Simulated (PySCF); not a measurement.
Sc2(mu-Cl)2(Cl)4 (Cl6Sc2), SMILES [Cl][Sc]([Cl])[Cl].[Cl][Sc]([Cl])[Cl] (of the two monomers; the molecule is their bridged dimer), neutral, multiplicity 1.

The structure is a stationary point at B3LYP-D3(BJ)/def2-SVP.

All values below come from PBE/def2-SVP (PySCF).

Symmetry labels are those of the subgroup D2h that the program uses (full group D2h).

Computed valence orbital energies around the gap with their symmetry:
| orbital | symmetry | energy (eV) |
|---|---|---|
| HOMO−7 | B1u | -8.38 |
| HOMO−6 | Ag | -8.38 |
| HOMO−5 | Au | -8.28 |
| HOMO−4 | B2g | -8.23 |
| HOMO−3 | B3u | -8.19 |
| HOMO−2 | B1g | -8.12 |
| HOMO−1 | B3g | -7.92 |
| HOMO | B2u | -7.86 |
| LUMO | Ag | -4.29 |
| LUMO+1 | Au | -3.63 |
| LUMO+2 | B1u | -3.41 |
| LUMO+3 | B1g | -3.32 |
